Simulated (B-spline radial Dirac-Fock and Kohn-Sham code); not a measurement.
## Form factor and incoherent scattering function of Yb¹¹⁺

System: the Yb¹¹⁺ ion in the configuration [Kr] 4d10 4f11 5s2.

The run's input, task.json:

```json
{"items": [{
  "Z": 70,
  "q": 11,
  "cfg": [[1, 0, 2], [2, 0, 2], [2, 1, 6], [3, 0, 2], [3, 1, 6], [3, 2, 10], [4, 0, 2], [4, 1, 6], [4, 2, 10], [4, 3, 11], [5, 0, 2]],
  "A": 174,
  "rrms": 5.3108,
  "do": ["scatter"],
  "s": [0.0, 0.08, 0.1, 0.12, 0.15, 0.18, 0.21, 0.26, 0.31, 0.37, 0.45, 0.54, 0.65, 0.78, 0.94, 1.13, 1.36, 1.64, 1.98, 2.39, 2.88, 3.47, 4.18],
  "pz": [0, 0.1, 0.15, 0.21, 0.31, 0.45, 0.66, 0.96, 1.4, 2.0, 3.0, 4.3, 6.3, 9.1, 13.0, 19.0, 28.0, 41.0, 60.0, 87.0, 130.0],
  "hv_scatter": [1000, 5000, 8047.8, 20000, 30000, 50000, 100000, 500000]
}]}
```

Run with: `python xray_run.py task.json out`

Level of theory: Dirac-Fock orbitals of the configuration average with a finite nucleus; a radial finite-basis atomic code. f₀ is the Fourier transform of the spherical electron density, S the Waller-Hartree incoherent function, and s = sin θ/λ.

```
s (Å⁻¹)      f₀       S
      0  59.000   0.000
   0.08  58.325   0.689
    0.1  57.952   1.059
   0.12  57.503   1.495
   0.15  56.695   2.252
   0.18  55.739   3.107
   0.21  54.652   4.028
   0.26  52.599   5.639
   0.31  50.321   7.262
   0.37  47.407   9.149
   0.45  43.428  11.528
   0.54  39.086  14.060
   0.65  34.259  17.019
   0.78  29.432  20.296
   0.94  24.809  23.915
   1.13  20.923  27.700
   1.36  17.865  31.749
   1.64  15.451  35.898
   1.98  13.191  39.739
   2.39  10.725  43.058
   2.88   8.270  45.934
   3.47   6.338  48.512
   4.18   5.133  50.810
```

f₀ starts at the number of electrons, 59, and has fallen to half at s ≈ 0.78 Å⁻¹. The sum of ⟨r²⟩ over the electrons is 14.49 bohr².

Values without a named source are computed, but for edge energies of neutral atoms, which are taken from tables.
